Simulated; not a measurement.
The numbers below are computed, except where a source is named.
Species: Ca II. Configuration: [Ar] 4s1.

Code: a radial shooting solver on a logarithmic mesh with Libxc functionals. Model: Dirac Kohn-Sham, BLYP, spin-unpolarised, spherical densities, point nucleus.

Energy parts (eV):
total: -18512.986
kinetic: 18659.909
electron-nucleus: -43855.692
Hartree: 7664.719
exchange-correlation: -981.923

Orbitals (lengths in bohr, moments of r in powers of bohr):
orbital	occ.	eigenvalue (eV)	<r>	small-component weight
1s1/2	2	-3957.652	0.07684	5.11e-03
2s1/2	2	-421.2054	0.3644	8.56e-04
2p1/2	2	-344.2440	0.3261	8.36e-04
2p3/2	4	-340.5511	0.3286	8.28e-04
3s1/2	2	-53.7184	1.155	1.67e-04
3p1/2	2	-34.9279	1.263	1.39e-04
3p3/2	4	-34.5391	1.271	1.38e-04
4s1/2	1	-8.9845	3.574	2.30e-05

The highest occupied level is 4s1/2 at -8.984 eV. Summed over all electrons, <r^2> = 30.11 bohr^2, which gives a Langevin (diamagnetic) susceptibility term of -23.8 x 10^-6 cm^3/mol. For comparison, the ionisation energy in NIST's Atomic Spectra Database is 11.872 eV (measured). In exact Kohn-Sham theory the highest level is minus the ionisation energy, but local and semilocal functionals leave it too shallow, through self-interaction and a potential that decays too fast; potentials with the right tail come closer.

Beside tabulated values, note that spin-unpolarised runs miss the spin-polarisation part of the exchange energy of open shells.

Run time: the calculation behind this took 0.08 s on one thread (processor not recorded).
